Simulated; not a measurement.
## Ligand exchange: C2H10Si3 + KNH2 → C2H11NSi3 + KH

Species: C2H10Si3 `C=C[SiH]([SiH3])[SiH3]`, singlet; KNH2 `[NH2][K]`, singlet; C2H11NSi3 `C=C[Si](N)([SiH3])[SiH3]`, singlet; KH, singlet. The partners trade H for NH2: Si–H and K–NH2 bonds give way to Si–NH2 and K–H.

Shapes, held fixed at every level: PBE0-D4/def2-TZVP. Flexible molecules stand in one conformer, not always the lowest. Programs: an electronic-structure code. Electronic energies: no zero-point or thermal term.

(1) Estimate ΔE of this reaction.

Answers

(1) The highest level, CCSD(T)/def2-TZVPP, gives ΔE = -8.9 kJ/mol; the levels span -23.3 to -4.7. The column of differences is taken from that level and isn't an error. No measured value is set beside it here. Outer-core shells of K are correlated, in sets that cover them unevenly.

| level | kind | ΔE (kJ/mol) | less CCSD(T)/def2-TZVPP |
| --- | --- | --- | --- |
| HF/def2-TZVPP | Hartree–Fock | -23.3 | -14.4 |
| r2SCAN-D4/def2-TZVPP | meta-GGA | -9.6 | -0.7 |
| PBE0-D4/def2-TZVPP | global hybrid | -17.7 | -8.8 |
| wB97X-V/def2-TZVPP | range-separated hybrid | -13.4 | -4.5 |
| B2PLYP/def2-TZVPP | double hybrid | -4.7 | +4.2 |
| CCSD/def2-TZVPP | coupled cluster or CI | -9.6 | -0.7 |
| CCSD(T)/def2-TZVPP | coupled cluster or CI | -8.9 | 0.0 |

Timing: 22 timed runs behind this (inputs of 2 to 17 atoms) took 0.68 to 18 s of wall time each (median 2.7 s), on 2 to 3 threads of AMD EPYC 7R13 (where recorded), plus one NVIDIA H100 GPU for 10 of the runs. Some hosts and some GPUs were shared with other jobs. The program was a development build.
